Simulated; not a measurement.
Neutral meitnerium, 109 electrons, occupied as [Rn] 5f14 6d7 7s2 (a chosen configuration; the ground configuration is not known). Method: scalar-relativistic Kohn-Sham, SCAN, spin-unpolarised, spherical densities, finite nucleus; meta-GGA in the generalised Kohn-Sham scheme; Fermi nuclear charge, rms radius 6.02 fm (estimated from 0.836 A^(1/3) + 0.57 fm); computed with a radial shooting solver on a logarithmic mesh with Libxc functionals.

Unscreened Slater integrals over Kohn-Sham orbitals (eV).

\begin{tabular}{lr}
integral & value \\ \hline
F0(6d,6d) & 12.501 \\
F2(6d,6d) & 6.4839 \\
F4(6d,6d) & 4.2759 \\
F0(6d,7s) & 10.279 \\
G2(6d,7s) & 3.7589 \\
F0(6d,5f) & 15.976 \\
F2(6d,5f) & 4.4742 \\
F4(6d,5f) & 2.1821 \\
G1(6d,5f) & 1.5783 \\
G3(6d,5f) & 1.3742 \\
G5(6d,5f) & 1.0955 \\
F0(6d,6p) & 14.799 \\
F2(6d,6p) & 6.9662 \\
G1(6d,6p) & 7.6358 \\
G3(6d,6p) & 4.7825 \\
F0(7s,7s) & 9.1574 \\
F0(7s,5f) & 11.763 \\
G3(7s,5f) & 0.46504 \\
F0(7s,6p) & 11.252 \\
G1(7s,6p) & 1.1975 \\
F0(5f,5f) & 31.743 \\
F2(5f,5f) & 16.115 \\
F4(5f,5f) & 10.712 \\
F6(5f,5f) & 7.9466 \\
F0(5f,6p) & 22.688 \\
F2(5f,6p) & 9.2082 \\
G2(5f,6p) & 4.6483 \\
G4(5f,6p) & 3.6523 \\
F0(6p,6p) & 19.357 \\
F2(6p,6p) & 10.632 \\
\end{tabular}

Derived for the open shells (J is the average intra-shell exchange parameter used in DFT+U). 6d: Racah B = F2/49 - 5 F4/441 = 0.08384 eV, C = 35 F4/441 = 0.3394 eV, C/B = 4.05, F4/F2 = 0.659, J = (F2 + F4)/14 = 0.7686 eV.

The calculation behind this needed 0.13 s of wall time on one thread (processor not recorded).
